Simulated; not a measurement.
Polarisability of the berkelium ion Bk3+, [Rn] 5f8, at imaginary frequency. All-electron calculation, scalar-relativistic Kohn-Sham, LDA (Slater exchange, Perdew-Wang correlation), spin-polarised, spherical densities, finite nucleus; open shells are filled with parallel spins first (spin-orbit coupling, left out, can overturn this in heavy ions); Fermi nuclear charge, rms radius 5.82 fm (estimated from 0.836 A^(1/3) + 0.57 fm). Program: a radial shooting solver on a logarithmic mesh with Libxc functionals. Response by self-consistent Sternheimer equations with the Hartree and adiabatic LDA kernel, the relativistic mass of each level held fixed and spin-orbit coupling left out.

w (hartree),alpha1(iw) (bohr^3)
0.00266,8.049
0.0143,8.046
0.0360,8.029
0.0697,7.975
0.118,7.848
0.186,7.600
0.280,7.192
0.413,6.608
0.605,5.831
0.892,4.826
1.35,3.608
2.12,2.333
3.59,1.241
6.94,0.4873
17.5,0.1112

Static values: alpha1 = 8.049 bohr^3 (1.193 angstrom^3; uncoupled 17.48). C6 = 57.78, triple-dipole C9 = 311.9 atomic units. One-pole (London) frequency 4 C6 / (3 alpha1^2) = 1.189 hartree, against 1.106 for minus the highest occupied eigenvalue.

Cost: the calculation behind this needed 2.8 s of wall time on one thread (processor not recorded).
